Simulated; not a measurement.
All-electron atom: the lawrencium ion Lr3+ in [Rn] 5f14. All-electron calculation, scalar-relativistic Kohn-Sham, BLYP, spin-polarised, spherical densities, finite nucleus; Fermi nuclear charge, rms radius 5.95 fm (estimated from 0.836 A^(1/3) + 0.57 fm). Program: a radial shooting solver on a logarithmic mesh with Libxc functionals.

Normalised radial functions P(r) = r R(r), r in bohr:

```
   r/bohr * 6s, o 6p (the largest magnitude, 1.01, reaches the edge; | marks zero, & curves that meet)
 0.000759                             o *
 0.001169                             o  *
 0.001815                             o   *
 0.002819                             o   *
 0.004342                             |o  *
 0.006741                             | o*
  0.01047                             |* o
  0.01612                           * |   o
  0.02503                       *     |    o
  0.03887                        *    |  o
  0.05987                           o |  *
  0.09297                      o      |        *
   0.1444                           * o
   0.2223                  *          |        o
   0.3452                           o |        *
   0.5361                o            |          *
   0.8257       *                     |        o
    1.282  *                          |                         o
    1.991                    *        |               o
    3.066                            *|   o
    4.761                             &
```

6s: eigenvalue -96.349 eV, 5 radial nodes at r = 0.0123, 0.0524, 0.135, 0.295, 0.625 bohr, <r> = 1.17 bohr, 90 % of the charge inside 1.66 bohr. 6p: eigenvalue -55.244 eV, 4 radial nodes at r = 0.0510, 0.145, 0.327, 0.721 bohr, <r> = 1.49 bohr, 90 % of the charge inside 2.15 bohr.

Cost: the run behind this took 0.52 s (wall time) on one thread (processor not recorded).
